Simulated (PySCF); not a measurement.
Species: C₂H₇NOSi.
SMILES: `C=N[SiH2]OC`

Torsions of this conformer, `[CH2:1]=[N:2][SiH2:3][O:4][CH3:5]`: C1–N2–Si3–O4 126°, N2–Si3–O4–C5 58°.

The closed-shell ground state was solved at several levels (PySCF, density fitting, gas phase, non-relativistic). One conformer (not necessarily the lowest) at the PBE0-D3(BJ)/def2-SVP geometry, without solvent, vibrations or thermal averaging.

```tsv
level	basis functions	total energy (Eh)	HOMO (eV)	LUMO (eV)	gap (eV)	dipole (D)
B97-D/pcSseg-2	285	-499.8646	-5.84	-2.11	3.73	0.96
B3LYP/pcSseg-2	285	-500.0475	-7.01	-1.36	5.65	1.05
PBE0/6-31G	63	-499.3895	-6.88	-0.80	6.08	1.35
HF/pcSseg-2	285	-498.1787	-10.70	2.79	13.49	1.34
CAM-B3LYP/def2-SVPD	163	-499.5834	-8.62	0.11	8.73	1.12
PBE0/6-311+G(2d,p)	185	-499.6145	-7.23	-1.13	6.10	1.08
CAM-B3LYP/pcSseg-2	285	-499.9329	-8.62	0.08	8.70	1.11
PBE0/6-31G*	88	-499.5125	-6.98	-0.67	6.31	0.98
BHandHLYP/pcSseg-2	285	-499.8947	-8.56	0.09	8.65	1.17
PBE0/def2-TZVP	203	-499.6373	-7.18	-1.05	6.13	1.03
PBE0/pcSseg-2	285	-499.6440	-7.22	-1.11	6.11	1.07
BP86/pcSseg-2	285	-500.0439	-5.94	-2.30	3.64	0.96
BLYP/pcSseg-2	285	-499.9504	-5.74	-2.09	3.65	0.95
```

Q: What might LDA/pcSseg-2 (285 basis functions) give for the same quantities?

A: Total energy -497.1205 Eh, HOMO -5.93 eV, LUMO -2.49 eV, gap 3.44 eV, dipole 0.98 D.

Q: Over all these levels, which gives the widest orbital gap and which the narrowest?

A: HF/pcSseg-2 (Hartree–Fock, all exact exchange) has the widest, 13.49 eV, and LDA/pcSseg-2 (LDA) the narrowest, 3.44 eV. The two share the basis. From the narrowest to the widest the HOMO moves by -4.77 eV and the LUMO by +5.28 eV. The HOMO need not be the same orbital at Hartree–Fock and at DFT levels.

Q: How much does the basis alone move the frontier levels among the 5 PBE0 rows?

A: The HOMO by 0.35 eV and the LUMO by 0.46 eV. By rising basis size (HOMO, LUMO in eV): 6-31G -6.88, -0.80; 6-31G* -6.98, -0.67; 6-311+G(2d,p) -7.23, -1.13; def2-TZVP -7.18, -1.05; pcSseg-2 -7.22, -1.11.

Q: In the pcSseg-2 basis, how does the gap go with the fixed share of exact exchange?

A: LDA (0 %) 3.44 eV; BP86 (0 %) 3.64 eV; BLYP (0 %) 3.65 eV; B97-D (0 %) 3.73 eV; B3LYP (20 %) 5.65 eV; PBE0 (25 %) 6.11 eV; BHandHLYP (50 %) 8.65 eV; HF (100 %) 13.49 eV. Each rise in the share widens the gap here.

Q: How far do the dipole and the HOMO energy spread over the levels?

A: The dipole runs from 0.95 to 1.35 D (mean 1.08 D) and the HOMO from -10.70 to -5.74 eV.

Note: B97-D ran without an empirical dispersion term, which enters the total energy and its gradient alone.

Timing: 14 timed runs behind this (inputs of 12 atoms) took 5.4 to 91 s of wall time each (median 26 s), on one thread (processor not recorded). Among them: PBE0/6-31G NMR shielding, 5.4 s; PBE0/6-311+G(2d,p) NMR shielding, 18 s; PBE0/pcSseg-2 NMR shielding, 24 s; BHandHLYP/pcSseg-2 NMR shielding, 33 s; B97-D/pcSseg-2 NMR shielding, 35 s; TDDFT CAM-B3LYP/def2-SVPD, 91 s. Each time covers all that its run computed.
